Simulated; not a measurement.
Ho2+, 65 electrons, occupied as [Xe] 4f11.

Method: Dirac Kohn-Sham, PBEsol, spin-unpolarised, spherical densities, point nucleus; open shells fill j = l - 1/2 first; computed with a radial shooting solver on a logarithmic mesh with Libxc functionals.

Energy parts (Ry):
| part | energy |
|---|---|
| total | -25247.4653 |
| kinetic | 27782.9847 |
| electron-nucleus | -62309.2975 |
| Hartree | 9813.5869 |
| exchange-correlation | -534.7394 |

Orbitals (lengths in bohr, moments of r in powers of bohr):
| orbital | occ. | eigenvalue (Ry) | <r^4> |
|---|---|---|---|
| 1s1/2 | 2 | -4073.934 | 9.261e-07 |
| 2s1/2 | 2 | -681.9174 | 0.0001442 |
| 2p1/2 | 2 | -649.1025 | 0.00008848 |
| 2p3/2 | 4 | -586.1531 | 0.0001196 |
| 3s1/2 | 2 | -153.0658 | 0.005504 |
| 3p1/2 | 2 | -138.7121 | 0.004955 |
| 3p3/2 | 4 | -125.5659 | 0.006202 |
| 3d3/2 | 4 | -100.9532 | 0.004389 |
| 3d5/2 | 6 | -98.08005 | 0.004704 |
| 4s1/2 | 2 | -31.03584 | 0.1350 |
| 4p1/2 | 2 | -25.34017 | 0.1521 |
| 4p3/2 | 4 | -22.38792 | 0.1911 |
| 4d3/2 | 4 | -13.01348 | 0.2689 |
| 4d5/2 | 6 | -12.47812 | 0.2899 |
| 5s1/2 | 2 | -4.74598 | 5.036 |
| 5p1/2 | 2 | -3.21045 | 8.627 |
| 5p3/2 | 4 | -2.83774 | 11.46 |
| 4f5/2 | 6 | -1.30429 | 2.879 |
| 4f7/2 | 5 | -1.23235 | 3.267 |

The highest occupied level is 4f7/2 at -16.767 eV. Summed over all electrons, <r^2> = 37.69 bohr^2, which gives a Langevin (diamagnetic) susceptibility term of -29.8 x 10^-6 cm^3/mol.

The calculation behind this took 0.17 s of wall time on one thread (processor not recorded).
